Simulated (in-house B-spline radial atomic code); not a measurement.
Successive ionisation energies of lawrencium; each step leads to the configuration of the next row (after the last: [He] 2s2 2p4). NIST's values go from ground level to ground level; the uncertainty of those that are theory runs from under 0.1 % in few-electron ions to several per cent in heavy many-electron ones. Computed with a B-spline radial code for spherical atoms: non-relativistic Hartree-Fock, average of the configuration, point nuclei.

This level leaves out relativity, spin-orbit splitting included, which matters for heavy ions.

| ion | configuration | ionisation energy (eV) | tabulated value (eV) | tabulated kind | computed minus tabulated (eV) | highest orbital | largest mean radius (bohr) |
| --- | --- | --- | --- | --- | --- | --- | --- |
| Lr87+ | [Ne] 3s2 3p4 | 12642.5 | 13090 | tabulated theory | -448 | 3p | 0.14082 |
| Lr88+ | [Ne] 3s2 3p3 | ? | ? | tabulated theory | ? | ? | ? |
| Lr89+ | [Ne] 3s2 3p2 | 12996.2 | 15300 | tabulated theory | -2304 | 3p | 0.14011 |
| Lr90+ | [Ne] 3s2 3p1 | ? | ? | tabulated theory | ? | ? | ? |
| Lr91+ | [Ne] 3s2 | 13512.0 | 16000 | tabulated theory | -2488 | 3s | 0.13941 |
| Lr92+ | [Ne] 3s1 | 13687.1 | 16200 | tabulated theory | -2513 | 3s | 0.13902 |
| Lr93+ | [He] 2s2 2p6 | 31617.2 | 32400 | tabulated theory | -783 | 2p | 0.060173 |
| Lr94+ | [He] 2s2 2p5 | 32082.3 | 32900 | tabulated theory | -818 | 2p | 0.059996 |

(1) Fill in the row of Lr88+.

(2) Fill in the row of Lr90+.

(3) Where is the largest jump?

Results:

(1) ionisation energy (eV): 12818.9; tabulated value (eV): 13300; computed minus tabulated (eV): -481; highest orbital: 3p; largest mean radius (bohr): 0.14046.

(2) ionisation energy (eV): 13174.4; tabulated value (eV): 15600; computed minus tabulated (eV): -2426; highest orbital: 3p; largest mean radius (bohr): 0.13976.

(3) From Lr92+ to Lr93+, by a factor of 2.31 (13687 to 31617 eV); the highest orbital goes from 3s to 2p.

Time and hardware: 9 timed runs behind this took 0.02 to 0.05 s of wall time each (median 0.04 s), on one thread (processor not recorded).
